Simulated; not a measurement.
Pt IV, configuration [Xe] 4f14 5d7.

All-electron calculation, scalar-relativistic Kohn-Sham, SCAN, spin-polarised, spherical densities, finite nucleus; open shells are filled with parallel spins first (spin-orbit coupling, left out, can overturn this in heavy ions); meta-GGA in the generalised Kohn-Sham scheme; Fermi nuclear charge, rms radius 5.427 fm. Program: a radial shooting solver on a logarithmic mesh with Libxc functionals.

Energy parts (hartree):
part                       energy
total                 -18410.2642
kinetic                20523.8280
electron-nucleus      -45644.9664
Hartree                 7065.4079
exchange-correlation    -354.5337

Orbitals (lengths in bohr, moments of r in powers of bohr):
| orbital | occ. | eigenvalue (hartree) | <r^2> |
|---|---|---|---|
| 1s up | 1 | -2885.901 | 0.0004063 |
| 1s down | 1 | -2885.901 | 0.0004063 |
| 2s up | 1 | -509.0978 | 0.006198 |
| 2s down | 1 | -509.0917 | 0.006198 |
| 2p up | 3 | -441.3127 | 0.005201 |
| 2p down | 3 | -441.3066 | 0.005201 |
| 3s up | 1 | -121.0416 | 0.03996 |
| 3s down | 1 | -121.0391 | 0.03996 |
| 3p up | 3 | -101.1848 | 0.04103 |
| 3p down | 3 | -101.1816 | 0.04102 |
| 3d up | 5 | -79.59552 | 0.03406 |
| 3d down | 5 | -79.58958 | 0.03406 |
| 4s up | 1 | -27.26400 | 0.1942 |
| 4s down | 1 | -27.25228 | 0.1942 |
| 4p up | 3 | -20.72170 | 0.2215 |
| 4p down | 3 | -20.71099 | 0.2215 |
| 4d up | 5 | -12.74380 | 0.2534 |
| 4d down | 5 | -12.73172 | 0.2531 |
| 5s up | 1 | -5.15092 | 1.021 |
| 5s down | 1 | -5.05751 | 1.007 |
| 4f up | 7 | -3.91648 | 0.3251 |
| 4f down | 7 | -3.90056 | 0.3223 |
| 5p up | 3 | -3.44044 | 1.354 |
| 5p down | 3 | -3.33083 | 1.342 |
| 5d up | 5 | -1.47488 | 2.503 |
| 5d down | 2 | -1.37125 | 2.571 |

The highest occupied level is 5d down at -37.314 eV. Spin moment in Bohr magnetons: 3. Summed over all electrons, <r^2> = 37.27 bohr^2, which gives a Langevin (diamagnetic) susceptibility term of -29.5 x 10^-6 cm^3/mol. The electron density at the nucleus is 2.116e+06 e/bohr^3 (large components only).

The calculation behind this took 0.23 s (wall time) on one thread of Arm Neoverse V2. The host was shared with other jobs, which can slow a run.
